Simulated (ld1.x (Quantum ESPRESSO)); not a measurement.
## lawrencium (Lr): TM pseudisation with PBE, scalar-relativistic reference atom.

Input for ld1.x (Quantum ESPRESSO) 7.5:

```
&input
   title='Lr', zed=103., rel=1, dft='PBE', iswitch=3,
   config='[Rn] 5f14 6d1 7s1 7p1',
   nld=4, rlderiv=2.25, eminld=-7.0, emaxld=5.0, deld=0.02
 /
 &inputp
   pseudotype=2, tm=.true., lloc=0,
   nlcc=.false.,
   file_pseudopw='Lr.UPF', file_wfcaegen='ae.wfc', file_wfcncgen='nc.wfc', file_beta='beta', file_chi='chi'
 /
4
6P  2  1   6.00   0.00  2.05  2.05  0.0
6D  3  2   1.00   0.00  2.00  2.00  0.0
5F  4  3  14.00   0.00  1.35  1.35  0.0
6S  1  0   2.00   0.00  1.45  1.45  0.0
 &test
   configts(1)='5f14 6s2 6p6 6d1 7s1 7p1'
 /
```

Command:

```bash
ld1.x < Lr.in > Lr.out
```

Resulting log (shortened: banner, matrices, multipoles, cross overlaps and the repeated all-electron block are left out):

```
Program LD1 v.7.5
     --------------------------- All-electron run ----------------------------

     Lr
     scalar relativistic calculation

     atomic number is103.00
     dft =PBE   lsd =0 sic =0 latt =0  beta=0.20 tr2=1.0E-14
     Exchange-correlation= PBE
                           (   1   4   3   4   0   0   0)
     mesh =1301 r(mesh) = 101.01520 a.u. xmin = -7.00 dx = 0.01250
     1 Ry =  13.60569312 eV, c = 137.03599908

     n l     nl                  e(Ry)          e(Ha)          e(eV)
     1 0     1S 1( 2.00)    -11344.7130     -5672.3565   -154352.6834
     2 0     2S 1( 2.00)     -2219.7868     -1109.8934    -30201.7375
     2 1     2P 1( 6.00)     -1751.3630      -875.6815    -23828.5073
     3 0     3S 1( 2.00)      -579.8375      -289.9188     -7889.0916
     3 1     3P 1( 6.00)      -453.2389      -226.6195     -6166.6294
     4 0     4S 1( 2.00)      -157.1236       -78.5618     -2137.7759
     4 1     4P 1( 6.00)      -116.0663       -58.0332     -1579.1629
     3 2     3D 1(10.00)      -363.7059      -181.8529     -4948.4706
     5 0     5S 1( 2.00)       -36.8599       -18.4299      -501.5041
     5 1     5P 1( 6.00)       -23.6004       -11.8002      -321.1004
     4 2     4D 1(10.00)       -81.9378       -40.9689     -1114.8212
     6 0     6S 1( 2.00)        -5.3531        -2.6766       -72.8328
     5 2     5D 1(10.00)       -11.7450        -5.8725      -159.7990
     4 3     4F 1(14.00)       -48.0992       -24.0496      -654.4236
     6 1     6P 1( 6.00)        -2.3215        -1.1608       -31.5863
     5 3     5F 1(14.00)        -0.9928        -0.4964       -13.5073
     6 2     6D 1( 1.00)        -0.1900        -0.0950        -2.5855
     7 0     7S 1( 1.00)        -0.4643        -0.2322        -6.3175
     7 1     7P 1( 1.00)        -0.1366        -0.0683        -1.8591

     final scf error:  3.0E-15 reached in  31 iterations

     Etot =  -75098.144965 Ry,  -37549.072482 Ha,-1021762.314496 eV

     Ekin =   94102.586100 Ry,   47051.293050 Ha, 1280330.908562 eV
     Encl = -195464.910498 Ry,  -97732.455249 Ha,-2659435.588547 eV
     Eh   =   27429.633180 Ry,   13714.816590 Ha,  373199.171520 eV
     Exc  =   -1165.453747 Ry,    -582.726873 Ha,  -15856.806031 eV

     normalization and overlap integrals

     s(1S/1S) =  1.000000  <r> =   0.0114  <r2> =    0.0002  r(max) =   0.0064
     s(2S/2S) =  1.000000  <r> =   0.0478  <r2> =    0.0027  r(max) =   0.0399
     s(2P/2P) =  1.000000  <r> =   0.0463  <r2> =    0.0026  r(max) =   0.0356
     s(3S/3S) =  1.000000  <r> =   0.1238  <r2> =    0.0176  r(max) =   0.1139
     s(3P/3P) =  1.000000  <r> =   0.1312  <r2> =    0.0200  r(max) =   0.1213
     s(4S/4S) =  1.000000  <r> =   0.2653  <r2> =    0.0794  r(max) =   0.2535
     s(4P/4P) =  1.000000  <r> =   0.2917  <r2> =    0.0966  r(max) =   0.2767
     s(3D/3D) =  1.000000  <r> =   0.1202  <r2> =    0.0169  r(max) =   0.0993
     s(5S/5S) =  1.000000  <r> =   0.5343  <r2> =    0.3191  r(max) =   0.5106
     s(5P/5P) =  1.000000  <r> =   0.6104  <r2> =    0.4182  r(max) =   0.5786
     s(4D/4D) =  1.000000  <r> =   0.3012  <r2> =    0.1042  r(max) =   0.2802
     s(6S/6S) =  1.000000  <r> =   1.1704  <r2> =    1.5316  r(max) =   1.0674
     s(5D/5D) =  1.000000  <r> =   0.7019  <r2> =    0.5595  r(max) =   0.6394
     s(4F/4F) =  1.000000  <r> =   0.2897  <r2> =    0.0972  r(max) =   0.2382
     s(6P/6P) =  1.000000  <r> =   1.5071  <r2> =    2.5655  r(max) =   1.3202
     s(5F/5F) =  1.000000  <r> =   0.9917  <r2> =    1.2021  r(max) =   0.7617
     s(6D/6D) =  1.000000  <r> =   3.0173  <r2> =   11.2779  r(max) =   2.0705
     s(7S/7S) =  1.000000  <r> =   3.3807  <r2> =   12.9789  r(max) =   2.8300
     s(7P/7P) =  1.000000  <r> =   5.3602  <r2> =   33.0605  r(max) =   4.3832

     ------------------------ End of All-electron run ------------------------

     --------------------- Generating NC pseudopotential ---------------------

      Generating local pot.: lloc=0, matching radius rcloc =   1.4500

      Wfc   6P  rcut= 2.045  Using Troullier-Martins method

      Wfc   6D  rcut= 1.994  Using Troullier-Martins method

      Wfc   5F  rcut= 1.337  Using Troullier-Martins method

     ------------------- End of pseudopotential generation -------------------

     Computing logarithmic derivative in   2.24575
     Computing logarithmic derivative in   2.24575
     Computing the partial wave expansion
       no projector for channel:   0
     R is outside the sphere for l=    1 j= 0.00
     R is outside the sphere for l=    2 j= 0.00
     R is outside the sphere for l=    3 j= 0.00

     ---------------------- Testing the pseudopotential ----------------------

     Lr
     scalar relativistic calculation

     atomic number is103.00   valence charge is 25.00
     dft =PBE   lsd =0 sic =0 latt =0  beta=0.20 tr2=1.0E-14
     mesh =1301 r(mesh) = 101.01520 xmin = -7.00 dx = 0.01250

     n l     nl             e AE (Ry)        e PS (Ry)    De AE-PS (Ry)
     4 3     5F   1(14.00)       -0.99277       -0.99277        0.00000
     1 0     6S   1( 2.00)       -5.35311       -5.35314        0.00003
     2 1     6P   1( 6.00)       -2.32155       -2.32155        0.00000
     3 2     6D   1( 1.00)       -0.19003       -0.19003       -0.00000
     2 0     7S   1( 1.00)       -0.46433       -0.48171        0.01738  !
     3 1     7P   1( 1.00)       -0.13664       -0.13887        0.00224

     eps = 5.4E-15  iter = 22

     Etot =  -75098.144965 Ry,  -37549.072482 Ha,-1021762.314496 eV
     Etotps =  -451.960581 Ry,    -225.980290 Ha,   -6149.236968 eV

     Ekin =     325.583281 Ry,     162.791640 Ha,    4429.786205 eV
     Encl =    -939.771653 Ry,    -469.885827 Ha,  -12786.244721 eV
     Ehrt =     424.390341 Ry,     212.195170 Ha,    5774.124738 eV
     Ecxc =     -38.670838 Ry,     -19.335419 Ha,    -526.143549 eV
     Epseu=    -223.491711 Ry,    -111.745856 Ha,   -3040.759642 eV

     ---------------------- End of pseudopotential test ----------------------
```

Generation and configuration tests took about 2.7 s on one core of a shared server CPU.

Transferability test of the new file with ld1.x, input:

```
&input
   title='Lr', zed=103., rel=1, dft='PBE', iswitch=2,
   config='[Rn] 5f14 6d1 7s1 7p1'
 /
 &test
   file_pseudo='Lr.UPF', nconf=8,
   configts(1)='5f14 6s2 6p6 6d1 7s1 7p1',
   configts(2)='5f14 6s2 6p6 6d0 7s2 7p1',
   configts(3)='5f14 6s2 6p6 6d0 7s2 7p0',
   configts(4)='5f14 6s2 6p6 6d0 7s1 7p0',
   configts(5)='5f14 6s1 6p6 6d0 7s2 7p1',
   configts(6)='5f14 6s2 6p6 6d0 7s0 7p3',
   configts(7)='5f14 6s2 6p6 6d0 7s2 7p0.5',
   configts(8)='5f13 6s2 6p6 6d1 7s2 7p1'
 /
```

```bash
ld1.x < Lr.test.in > Lr.test.out
```

Pseudopotential blocks of its output, shortened (energy terms left out):

```
     ---------------------- Testing the pseudopotential ----------------------

     n l     nl             e AE (Ry)        e PS (Ry)    De AE-PS (Ry)
     4 3     5F   1(14.00)       -0.99277       -0.99277        0.00000
     1 0     6S   1( 2.00)       -5.35311       -5.35314        0.00003
     2 1     6P   1( 6.00)       -2.32155       -2.32155        0.00000
     3 2     6D   1( 1.00)       -0.19003       -0.19003       -0.00000
     2 0     7S   1( 1.00)       -0.46433       -0.48171        0.01738  !
     3 1     7P   1( 1.00)       -0.13664       -0.13887        0.00224

     eps = 5.0E-15  iter = 22

     Etot =  -75098.144965 Ry,  -37549.072482 Ha,-1021762.314496 eV
     Etotps =  -451.960581 Ry,    -225.980290 Ha,   -6149.236967 eV

     ---------------------- End of pseudopotential test ----------------------

          ---------------------- Testing the pseudopotential ----------------------

     n l     nl             e AE (Ry)        e PS (Ry)    De AE-PS (Ry)
     4 3     5F   1(14.00)       -1.05286       -1.03966       -0.01320  !
     1 0     6S   1( 2.00)       -5.41631       -5.40578       -0.01053  !
     2 1     6P   1( 6.00)       -2.37763       -2.36910       -0.00853  !
     3 2     6D   1( 0.00)       -0.21694       -0.21279       -0.00415
     2 0     7S   1( 2.00)       -0.48318       -0.49779        0.01461  !
     3 1     7P   1( 1.00)       -0.13941       -0.14032        0.00091

     eps = 9.9E-16  iter = 24

     Etot =  -75098.415053 Ry,  -37549.207526 Ha,-1021765.989230 eV
     Etotps =  -452.249153 Ry,    -226.124577 Ha,   -6153.163195 eV
     dEtot_ae =      -0.270088 Ry
     dEtot_ps =      -0.288572 Ry,   Delta E=       0.018484 Ry

     ---------------------- End of pseudopotential test ----------------------

          ---------------------- Testing the pseudopotential ----------------------

     n l     nl             e AE (Ry)        e PS (Ry)    De AE-PS (Ry)
     4 3     5F   1(14.00)       -1.44912       -1.43890       -0.01022  !
     1 0     6S   1( 2.00)       -5.81233       -5.80483       -0.00750  !
     2 1     6P   1( 6.00)       -2.77325       -2.76777       -0.00547  !
     3 2     6D   1( 0.00)       -0.58950       -0.58707       -0.00242
     2 0     7S   1( 2.00)       -0.84315       -0.86144        0.01829  !
     3 1     7P   1( 0.00)       -0.43690       -0.43946        0.00256

     eps = 6.4E-15  iter = 22

     Etot =  -75098.131223 Ry,  -37549.065611 Ha,-1021762.127526 eV
     Etotps =  -451.963515 Ry,    -225.981757 Ha,   -6149.276887 eV
     dEtot_ae =       0.013742 Ry
     dEtot_ps =      -0.002934 Ry,   Delta E=       0.016676 Ry

     ---------------------- End of pseudopotential test ----------------------

          ---------------------- Testing the pseudopotential ----------------------

     n l     nl             e AE (Ry)        e PS (Ry)    De AE-PS (Ry)
     4 3     5F   1(14.00)       -2.07431       -2.07587        0.00156
     1 0     6S   1( 2.00)       -6.43932       -6.44303        0.00371
     2 1     6P   1( 6.00)       -3.39345       -3.39794        0.00449
     3 2     6D   1( 0.00)       -1.13868       -1.14304        0.00436
     2 0     7S   1( 1.00)       -1.34337       -1.37230        0.02893  !
     3 1     7P   1( 0.00)       -0.85074       -0.85975        0.00901  !

     eps = 9.1E-15  iter = 18

     Etot =  -75097.042180 Ry,  -37548.521090 Ha,-1021747.310339 eV
     Etotps =  -450.850421 Ry,    -225.425211 Ha,   -6134.132474 eV
     dEtot_ae =       1.102785 Ry
     dEtot_ps =       1.110160 Ry,   Delta E=      -0.007375 Ry

     ---------------------- End of pseudopotential test ----------------------

          ---------------------- Testing the pseudopotential ----------------------

     n l     nl             e AE (Ry)        e PS (Ry)    De AE-PS (Ry)
     4 3     5F   1(14.00)       -2.02971       -2.00180       -0.02790  !
     1 0     6S   1( 1.00)       -6.36973       -6.34560       -0.02412  !
     2 1     6P   1( 6.00)       -3.24925       -3.23335       -0.01590  !
     3 2     6D   1( 0.00)       -0.86894       -0.85967       -0.00927  !
     2 0     7S   1( 2.00)       -1.03438       -1.05756        0.02317  !
     3 1     7P   1( 1.00)       -0.54950       -0.55363        0.00413

     eps = 4.3E-15  iter = 17

     Etot =  -75092.540691 Ry,  -37546.270345 Ha,-1021686.064466 eV
     Etotps =  -446.383884 Ry,    -223.191942 Ha,   -6073.362146 eV
     dEtot_ae =       5.604274 Ry
     dEtot_ps =       5.576696 Ry,   Delta E=       0.027577 Ry

     ---------------------- End of pseudopotential test ----------------------

          ---------------------- Testing the pseudopotential ----------------------

     n l     nl             e AE (Ry)        e PS (Ry)    De AE-PS (Ry)
     4 3     5F   1(14.00)       -1.31785       -1.31556       -0.00229
     1 0     6S   1( 2.00)       -5.68469       -5.68426       -0.00042
     2 1     6P   1( 6.00)       -2.63781       -2.63749       -0.00033
     3 2     6D   1( 0.00)       -0.39844       -0.39864        0.00020
     2 0     7S   1( 0.00)       -0.62527       -0.64697        0.02170  !
     3 1     7P   1( 3.00)       -0.23117       -0.23479        0.00362

     eps = 7.9E-15  iter = 22

     Etot =  -75097.676131 Ry,  -37548.838065 Ha,-1021755.935683 eV
     Etotps =  -451.477860 Ry,    -225.738930 Ha,   -6142.669213 eV
     dEtot_ae =       0.468834 Ry
     dEtot_ps =       0.482721 Ry,   Delta E=      -0.013887 Ry

     ---------------------- End of pseudopotential test ----------------------

          ---------------------- Testing the pseudopotential ----------------------

     n l     nl             e AE (Ry)        e PS (Ry)    De AE-PS (Ry)
     4 3     5F   1(14.00)       -1.23830       -1.22632       -0.01198  !
     1 0     6S   1( 2.00)       -5.60162       -5.59234       -0.00928  !
     2 1     6P   1( 6.00)       -2.56288       -2.55563       -0.00725  !
     3 2     6D   1( 0.00)       -0.39286       -0.38940       -0.00346
     2 0     7S   1( 2.00)       -0.65485       -0.67101        0.01616  !
     3 1     7P   1( 0.50)       -0.28189       -0.28345        0.00155

     eps = 7.6E-15  iter = 23

     Etot =  -75098.310448 Ry,  -37549.155224 Ha,-1021764.566007 eV
     Etotps =  -452.143885 Ry,    -226.071943 Ha,   -6151.730947 eV
     dEtot_ae =      -0.165483 Ry
     dEtot_ps =      -0.183304 Ry,   Delta E=       0.017821 Ry

     ---------------------- End of pseudopotential test ----------------------

          ---------------------- Testing the pseudopotential ----------------------

     n l     nl             e AE (Ry)        e PS (Ry)    De AE-PS (Ry)
     4 3     5F   1(13.00)       -1.43880       -1.41956       -0.01924  !
     1 0     6S   1( 2.00)       -5.73975       -5.72165       -0.01810  !
     2 1     6P   1( 6.00)       -2.61459       -2.60243       -0.01216  !
     3 2     6D   1( 1.00)       -0.30558       -0.29504       -0.01054  !
     2 0     7S   1( 2.00)       -0.53181       -0.55128        0.01946  !
     3 1     7P   1( 1.00)       -0.14946       -0.15143        0.00197

     eps = 1.2E-15  iter = 24

     Etot =  -75097.425514 Ry,  -37548.712757 Ha,-1021752.525874 eV
     Etotps =  -451.273473 Ry,    -225.636736 Ha,   -6139.888385 eV
     dEtot_ae =       0.719450 Ry
     dEtot_ps =       0.687108 Ry,   Delta E=       0.032342 Ry

     ---------------------- End of pseudopotential test ----------------------
```
